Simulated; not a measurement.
C₄H₆Cl₂O₂Ti (`[CH3][Ti-]1([Cl])([Cl])[O]C=CC=[O+]1`), relaxed with RKS PBE0-D4/def2-TZVP from a PBE-D4/def2-SVP geometry. The force threshold is 0.005 eV/Å; the program also tests the step.

The species carries charge 0 and has multiplicity 1.

Start:

```xyz
15

C     2.186    0.544    0.675
Ti    0.883   -1.002    0.159
Cl    1.456   -2.161    1.975
Cl    1.674   -2.185   -1.519
O     0.141    0.463   -1.070
C    -1.014    0.966   -1.243
C    -2.168    0.574   -0.534
C    -2.088   -0.476    0.385
O    -1.012   -1.113    0.683
H     3.120    0.087    1.054
H     1.688    1.116    1.488
H     2.372    1.197   -0.198
H    -1.099    1.758   -2.023
H    -3.132    1.057   -0.737
H    -3.008   -0.824    0.905
```

```tsv
step	energy (eV)	largest force (eV/Å)	largest move (Å)
1	-56486.6601	0.747	0.000
2	-56486.7255	0.209	0.031
3	-56486.7273	0.222	0.023
4	-56486.7305	0.038	0.017
5	-56486.7307	0.011	0.006
6	-56486.7308	0.024	0.014
7	-56486.7310	0.017	0.016
8	-56486.7311	0.025	0.017
9	-56486.7312	0.014	0.009
10	-56486.7312	0.011	0.003
11	-56486.7312	0.007	0.002
12	-56486.7312	0.005	0.003
```

End:

```xyz
15

C     2.162    0.535    0.688
Ti    0.878   -0.987    0.152
Cl    1.461   -2.209    1.919
Cl    1.668   -2.142   -1.544
O     0.132    0.461   -1.075
C    -1.014    0.942   -1.251
C    -2.152    0.559   -0.542
C    -2.062   -0.445    0.399
O    -0.994   -1.061    0.711
H     3.078    0.102    1.090
H     1.651    1.108    1.470
H     2.363    1.170   -0.174
H    -1.105    1.710   -2.027
H    -3.105    1.024   -0.750
H    -2.961   -0.767    0.933
```

Hardware: 5 threads of an AMD EPYC 7R13 on a shared host and a share of an NVIDIA H100 80 GB. Wall time 58 s, peak host memory 1.1 GiB.
